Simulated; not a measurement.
Q: Coulomb parameter of the 3d shell of the nickel ion Ni2+ in the model configuration [Ar] 3d7 4s1, as a second difference U = [E(n + 1) + E(n - 1) - 2 E(n)] / (1)^2 with all orbitals relaxed. "Bare": the charge of the atom changes with n. "Screened": the 4s shell takes up the change at fixed total charge, which measures U(3d,3d) + U(4s,4s) - 2 U(3d,4s). Method: scalar-relativistic Kohn-Sham, PBE, spin-unpolarised, spherical densities, finite nucleus; Fermi nuclear charge, rms radius 3.7757 fm; computed with a radial shooting solver on a logarithmic mesh with Libxc functionals. Estimate both.

A: U(bare) = 18.582 eV, U(screened by 4s) = 4.778 eV, against the Slater integral F0(3d,3d) = 27.688 eV with frozen orbitals.

Cost: 5 timed runs behind this took 0.05 to 0.06 s of wall time each (median 0.06 s), on one thread (processor not recorded).
